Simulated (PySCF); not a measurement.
From one molecule to another.

First species: C5H2ClNP2.
Geometry (PBE0-D3(BJ)/def2-SVP, Å), atoms numbered from 1 in this order:
```
atom  x, y, z in Å
N1    -3.502    0.716    1.210
C2    -2.425    0.499    0.837
C3    -1.093    0.232    0.382
C4    -0.923   -0.794   -0.552
P5     0.512   -1.393   -1.315
C6     1.742   -0.358   -0.604
Cl7    3.355   -0.691   -1.162
C8     1.588    0.663    0.320
P9     0.149    1.259    1.081
H10   -1.834   -1.319   -0.865
H11    2.505    1.182    0.627
```

Second species: BCl₂H₅Si₂.
Bonds: Si1–Si2, Si2–B3, B3–Cl4, B3–Cl5. Hydrogens: H6, H7, H8 on Si1; H9, H10 on Si2.

Levels: CAM-B3LYP/def2-SVPD for dipole moment, HOMO energy, LUMO energy, HOMO–LUMO gap, static isotropic polarisability and electronic spatial extent ⟨r²⟩ about the centre of nuclear charge; TDDFT CAM-B3LYP/def2-SVPD for lowest singlet excitation; TDA CAM-B3LYP/def2-SVPD for lowest triplet excitation (Tamm–Dancoff); ΔSCF CAM-B3LYP/def2-SVPD for vertical ionisation energy and vertical electron affinity; PBE0-D3(BJ)/def2-SVP for rotational constant A and rotational constant C. Geometries: PBE0-D3(BJ)/def2-SVP. All species are isolated and taken at one optimised geometry, non-relativistic unless stated. Electronic properties by PySCF.

The conformers computed, where there is a choice (atom-mapped SMILES and torsion angles):
- `[SiH3:1][SiH2:2][B:3]([Cl:4])[Cl:5]`: Si1–Si2–B3–Cl4 -98°

```tsv
property	column X	column Y
dipole moment	3.18 D	0.75 D
HOMO energy	-8.76 eV	-9.40 eV
LUMO energy	-2.35 eV	-1.17 eV
HOMO–LUMO gap	6.41 eV	8.23 eV
lowest singlet excitation	4.00 eV	4.70 eV
lowest triplet excitation (Tamm–Dancoff)	2.32 eV	3.93 eV
static isotropic polarisability	129.7 au	102.0 au
vertical ionisation energy	9.39 eV	10.08 eV
vertical electron affinity	1.75 eV	0.65 eV
electronic spatial extent ⟨r²⟩ about the centre of nuclear charge	2028 bohr²	1370 bohr²
rotational constant A	2.509 GHz	2.256 GHz
rotational constant C	0.486 GHz	0.854 GHz
```

Which column belongs to which species?

Column X is the first species and column Y the second. The first has 11 atoms and 86 electrons, the second 10 and 72.

How does each property change from the first species to the second?

dipole moment -2.43 D; HOMO energy -0.64 eV; LUMO energy +1.18 eV; HOMO–LUMO gap +1.82 eV; lowest singlet excitation +0.70 eV; lowest triplet excitation (Tamm–Dancoff) +1.61 eV; static isotropic polarisability -27.7 au; vertical ionisation energy +0.69 eV; vertical electron affinity -1.10 eV; electronic spatial extent ⟨r²⟩ about the centre of nuclear charge -658 bohr²; rotational constant A -0.253 GHz; rotational constant C +0.368 GHz.

On the first: The ΔSCF ionisation energy exceeds −ε(HOMO) by 0.63 eV with CAM-B3LYP. S1 lies 2.41 eV below the HOMO–LUMO gap; its leading configuration is HOMO→LUMO+1, weight 0.52, beside HOMO−1→LUMO, weight 0.38.

On the second: A dipole of 0.75 D is allowed in C1, and pure rotational transitions are dipole-allowed. From the two ΔSCF values, the fundamental gap I − A is 9.43 eV and the Mulliken electronegativity (I + A)/2 is 5.37 eV.

Wall times with 10 to 11 atoms in the input: PBE0-D3(BJ)/def2-SVP geometry optimisation (2 runs), 44 to 78 s each; TDDFT CAM-B3LYP/def2-SVPD (2 runs), 76 s to 2.2 min each. They ran on one thread of AMD EPYC 9R14 (where recorded). The times give a sense of scale, and aren't a controlled comparison. Some hosts were shared with other jobs.
